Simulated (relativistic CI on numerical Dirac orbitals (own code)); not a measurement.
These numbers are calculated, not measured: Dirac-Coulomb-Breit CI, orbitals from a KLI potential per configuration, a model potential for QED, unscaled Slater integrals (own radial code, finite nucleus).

The strongest absorption lines from the ground level of an ion, among the configurations computed and to levels below about 571 eV (vacuum wavelength in Å, gf): 22.055 (0.054), 23.857 (0.61), 23.913 (0.05), 24.052 (0.056), 24.095 (0.28), 24.126 (4.5), 24.648 (1.1), 24.697 (2.2).

Which ion is it?
A. Mt LXII
B. Mc LXVIII
C. Lr LVI
D. Mc LXX

B. Mc LXVIII has 48 electrons and the ground level 4s2 4p6 4d10 4f2 3H_4; the strongest line goes to 4s2 4p6 4d9 4f3 3I°_5. The pattern of lines fixes the number of electrons, and along that sequence the line energies rise steadily with the charge (about as its square where n changes within one kind of shell, about linearly where n is kept but much faster in heavy ions where fine structure, which grows about as Z⁴, sets the gap, and irregularly where shells cross), which fixes Z. Configurations outside the model, such as inner-shell arrays, can give stronger lines. At this charge energies of transitions that change n are usually good to better than 1 %, and those within a shell (Δn = 0) to a few per cent.

LS names give the leading component of a level, which can be under half, so a name can repeat, a term be missing and a line seem to break the LS rules.

The run behind this took 1.3 s of wall time on one thread (processor not recorded).
